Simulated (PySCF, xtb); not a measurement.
Al(Me)(PH2)2 (CH7AlP2), SMILES [CH3][Al]([PH2])[PH2].

GFN2-xTB in xtb 6.7.1 at its own geometry gives an orbital gap of 3.15 eV and a dipole moment of 2.02 D.

Geometry optimised at TPSSh-D3(BJ)/def2-SVP. The structure was generated by enumeration; whether it is a known compound was not checked. One conformer was computed; it need not be the lowest.

### Question
What does r2SCAN/def2-TZVP run with PySCF give? (The exact figures need the calculation; the answer reports its results.)

### Answer
gap 4.28 eV (levels -6.01 and -1.73 eV), dipole 1.70 D.
